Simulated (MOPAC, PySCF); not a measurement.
C$_{2}$H$_{8}$OSi, SMILES `[SiH2](C)CO` (C–Si–C–O torsion 173°, Si–C–O–H torsion -54°), neutral singlet in the gas phase. 

Z-matrix (Å, degrees):
```
Si
H 1 1.4872
H 1 1.4937 2 107.53
C 1 1.8718 2 110.78 3 -120.72
H 4 1.0924 1 111.06 2 58.60
H 4 1.0927 5 107.85 1 -122.00
H 4 1.0929 5 107.70 6 -116.27
C 1 1.8924 2 109.52 3 115.38
H 8 1.0941 1 110.17 2 53.72
H 8 1.1015 9 106.19 1 -120.18
O 8 1.4361 9 105.75 10 -118.16
H 11 0.9642 8 107.66 9 -173.94
```
Charge 0, spin multiplicity 1.

All levels are single points at this geometry (r2SCAN-D4/def2-TZVP); Pople sets use spherical d functions. Orbital energies aren't observables, and empty levels follow the basis.

B3LYP/6-31G* in PySCF gives dipole (D) = 1.97.

### Question
Estimate the dipole (D) from each of these levels: PBE-D3(BJ)/def2-TZVP in PySCF; r2SCAN-D4/def2-TZVP in PySCF; B3LYP/3-21G in PySCF; BP86/6-31G* in PySCF; PBE/6-31G* in PySCF; SVWN5/6-31G* in PySCF; HF/3-21G in PySCF; HF/6-31G* in PySCF; HF/STO-3G in PySCF; AM1 in MOPAC; PM3 in MOPAC; PM7 in MOPAC.

### Answer

```
level                          dipole (D)
-----------------------------  ----------
PBE-D3(BJ)/def2-TZVP in PySCF        1.84
r2SCAN-D4/def2-TZVP in PySCF         1.91
B3LYP/3-21G in PySCF                 2.02
BP86/6-31G* in PySCF                 1.90
PBE/6-31G* in PySCF                  1.89
SVWN5/6-31G* in PySCF                1.97
HF/3-21G in PySCF                    2.39
HF/6-31G* in PySCF                   2.21
HF/STO-3G in PySCF                   1.64
AM1 in MOPAC                         1.84
PM3 in MOPAC                         1.70
PM7 in MOPAC                         2.20
```
